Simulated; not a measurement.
Basis-set series for CH₅NO₃W (`C[O][W]([NH2])(=[O])=[O]`). Total charge 0; spin multiplicity 1. W: def2 effective core potential. The structure was optimised at the PBE0-D4/def2-TZVP level. It is one conformer, not always the lowest.

| functional | basis | functions | energy (Eh) | HOMO (eV) | LUMO (eV) |
| --- | --- | --- | --- | --- | --- |
| PBE0-D4 | def2-SVP | 127 | -388.19528 | -8.25 | -1.08 |
| PBE0-D4 | def2-TZVPP | 281 | -388.60822 | -8.36 | -1.10 |
| ωB97M-V | def2-SVP | 127 | -388.33551 | -10.58 | 1.09 |
| ωB97M-V | def2-TZVPP | 281 | -388.76126 | -10.69 | 1.03 |

(1) Give the rows for def2-QZVPP. (Estimate.)

Answers

(1) The program gave:
```tsv
functional	basis	functions	energy (Eh)	HOMO (eV)	LUMO (eV)
PBE0-D4	def2-QZVPP	516	-388.62686	-8.39	-1.16
ωB97M-V	def2-QZVPP	516	-388.77891	-10.73	0.72
```

Positive LUMOs are unbound and depend on the basis.

Wall times of runs on this molecule (11 atoms): PBE0-D4/def2-SVP single point, 0.85 s; PBE0-D4/def2-TZVP vibrational analysis, 2.1 min. They ran on 4 threads of Intel Xeon 6975P-C. The hosts were shared, and the program was a development build.
